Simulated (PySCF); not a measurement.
Isomers of C3H12OSi3, one conformer each. Level of theory: core-valence-separated Tamm–Dancoff BHandHLYP/aug-pcX-1 (pcseg-1 on H, def2-SVPD on Si) in PySCF, non-relativistic, gas phase, PBE0-D3(BJ)/def2-SVP geometry. The energies are unshifted.

P. `CC(=O)[SiH2]C([SiH3])[SiH3]`
Q. `C=CC[Si@H]([SiH3])O[SiH3]`

Main lines, eV (oscillator strength):
1. C K: 282.6 (0.056), 282.8 (0.064), 285.6 (0.013), 285.7 (0.010), 285.9 (0.011); O K: 532.1 (0.004), 533.4 (0.024), 533.7 (0.010), 533.9 (0.008), 534.0 (0.012)
2. C K: 282.8 (0.076), 285.4 (0.019), 285.6 (0.011), 285.8 (0.014), 286.1 (0.027); O K: 528.3 (0.051), 534.2 (0.006)
Listed: the first five lines at most of each edge with a tenth or more of its strongest line's intensity; roots within 0.03 eV on the same or equivalent atoms are summed. Only the lowest roots were sought, and the top ones are left out.

Question: Which spectrum belongs to which isomer?

Answer: 1 = Q, 2 = P.
- P: first C line listed at 282.8 eV, hole on the carbonyl carbon (1s→π*); first O line listed at 528.3 eV, hole on the carbonyl oxygen (1s→π*).
- Q: first C line listed at 282.6 eV, hole on the terminal =CH2 carbon (1s→π*); first O line listed at 532.1 eV, hole on the siloxane oxygen.

Question: What are the ground-state energies of the isomers at BHandHLYP/aug-pcX-1 (pcseg-1 on H, def2-SVPD on Si), relative to the lowest?

Answer: P 157.1, Q 0.0 kJ/mol (electronic energies on these geometries, no dispersion or zero-point terms).

Run times: of two timed runs behind this (inputs of 19 atoms), the shorter took 35 s of wall time and the longer 58 s, on one thread of Arm Neoverse V2 (where recorded). Some hosts were shared, so the times are rough.
